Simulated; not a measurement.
# Abstraction of Br: GeH(CH3)2Br + GeH2Br → GeH(CH3)2 + GeH2Br2

Species: GeH(CH3)2Br, singlet; GeH2Br `[GeH2][Br]`, doublet; GeH(CH3)2, doublet; GeH2Br2 `[Br][GeH2][Br]`, singlet. A radical takes Br: the energy is the difference in strength between two Ge–Br bonds in different surroundings.

Shapes, held fixed at every level: PBE0-D4/def2-TZVP. Programs: an electronic-structure code. Electronic energies: no zero-point or thermal term.

(1) Estimate ΔE of this reaction.

## Answers

(1) The highest level, CCSD(T)/def2-TZVPP, gives ΔE = +30.3 kJ/mol; the levels span +30.3 to +33.0. The column of differences is taken from that level and isn't an error. No measured value is set beside it here. Open shells run unrestricted. Relativity is left out for Br, Ge. Outer-core shells of Br, Ge are correlated, in sets that cover them unevenly. Core time is wall time times threads, on shared x86 and Arm servers, and rough.

```
              level                    kind  ΔE (kJ/mol)  less CCSD(T)/def2-TZVPP core time (sum over the molecules)
  PBE-D4/def2-TZVPP                     GGA        +31.0                     +0.7                               28 s
B3LYP-D4/def2-TZVPP           global hybrid        +32.8                     +2.5                               52 s
 PBE0-D4/def2-TZVPP           global hybrid        +30.9                     +0.6                               38 s
 wB97M-V/def2-TZVPP  range-separated hybrid        +33.0                     +2.7                            2.2 min
 wB97X-V/def2-TZVPP  range-separated hybrid        +32.2                     +1.9                               94 s
  B2PLYP/def2-TZVPP           double hybrid        +31.1                     +0.8                               60 s
    CCSD/def2-TZVPP   coupled cluster or CI        +30.3                      0.0                                  –
 CCSD(T)/def2-TZVPP   coupled cluster or CI        +30.3                      0.0                             14 min
```

Timing: 31 timed runs behind this (inputs of 4 to 11 atoms) took 1.2 s to 4.5 min of wall time each (median 7 s), on 2 to 4 threads of AMD EPYC 7R13 or Arm Neoverse V1 (where recorded), plus one NVIDIA H100 GPU for one of the runs. Among them: PBE-D4/def2-TZVPP single point (4 runs, 4 to 11 atoms), 1.2 to 5 s each on 2 to 4 threads; PBE0-D4/def2-TZVP vibrational analysis (3 runs, 4 to 10 atoms), 29 s to 1.7 min each on 2 to 4 threads. This isn't a like-for-like benchmark. Some hosts and some GPUs were shared with other jobs. The program was a development build.
